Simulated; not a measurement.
Charge is removed step by step from the 6p level of Cn, starting from [Rn] 5f14 6d10 7s2. Method: scalar-relativistic Kohn-Sham, SCAN, spin-unpolarised, spherical densities, finite nucleus; meta-GGA in the generalised Kohn-Sham scheme; Fermi nuclear charge, rms radius 6.07 fm (estimated from 0.836 A^(1/3) + 0.57 fm); computed with a radial shooting solver on a logarithmic mesh with Libxc functionals.

[
 {"removed (e)": "0", "E - E(0) (eV)": "0.000", "eigenvalue (eV)": "-61.304", "E minus straight line (eV)": "0.000"},
 {"removed (e)": "0.1", "E - E(0) (eV)": "6.178", "eigenvalue (eV)": "-62.502", "E minus straight line (eV)": "-0.569"},
 {"removed (e)": "0.2", "E - E(0) (eV)": "12.478", "eigenvalue (eV)": "-63.723", "E minus straight line (eV)": "-1.016"},
 {"removed (e)": "0.3", "E - E(0) (eV)": "18.900", "eigenvalue (eV)": "-64.966", "E minus straight line (eV)": "-1.341"},
 {"removed (e)": "0.4", "E - E(0) (eV)": "25.448", "eigenvalue (eV)": "-66.230", "E minus straight line (eV)": "-1.541"},
 {"removed (e)": "0.5", "E - E(0) (eV)": "32.123", "eigenvalue (eV)": "-67.514", "E minus straight line (eV)": "-1.613"},
 {"removed (e)": "0.6", "E - E(0) (eV)": "38.929", "eigenvalue (eV)": "-68.816", "E minus straight line (eV)": "-1.554"},
 {"removed (e)": "0.7", "E - E(0) (eV)": "45.864", "eigenvalue (eV)": "-70.136", "E minus straight line (eV)": "-1.366"},
 {"removed (e)": "0.8", "E - E(0) (eV)": "52.930", "eigenvalue (eV)": "-71.474", "E minus straight line (eV)": "-1.047"},
 {"removed (e)": "0.9", "E - E(0) (eV)": "60.132", "eigenvalue (eV)": "-72.828", "E minus straight line (eV)": "-0.592"},
 {"removed (e)": "1", "E - E(0) (eV)": "67.471", "eigenvalue (eV)": "-74.198", "E minus straight line (eV)": "0.000"}
]

Removing the whole electron costs 67.471 eV by Delta-SCF, against 61.304 eV from minus the eigenvalue at the starting occupation. Slater's transition state (half an electron removed) gives 67.514 eV. Integrating minus the eigenvalue over the occupation (Janak's theorem) gives 67.592 eV. In this scalar-relativistic scheme the density is built from large components alone, so the theorem holds only approximately. The mean slope of the eigenvalue, de/dn, is 12.9 eV per electron.

Timing: 11 timed runs behind this took 0.17 to 0.19 s of wall time each (median 0.18 s), on one thread (processor not recorded).
